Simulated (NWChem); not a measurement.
|  | SMILES | formula | geometry optimised at |
|---|---|---|---|
| A | C1O[Si@H](N=1)[SiH3] | CH5NOSi2 | B3LYP/6-31G* (spherical d) |
| B | [SiH2](N)OC | CH7NOSi | B3LYP/6-31G* (spherical d) |
| C | NC[SiH2]O | CH7NOSi | B3LYP/6-31G* (spherical d) |
| D | N(C)[SiH2]O | CH7NOSi | B3LYP/6-31G* (spherical d) |

Question: Rank by solvation free energy in water, lowest first, as NWChem gives it at B3LYP/6-31G* with SMD on gas-phase geometries. Flexible species stand in one conformer each, which need not be the lowest.

Answer: C (-7.3 kcal/mol), D (-4.8 kcal/mol), A (-3.4 kcal/mol), B (-2.7 kcal/mol)
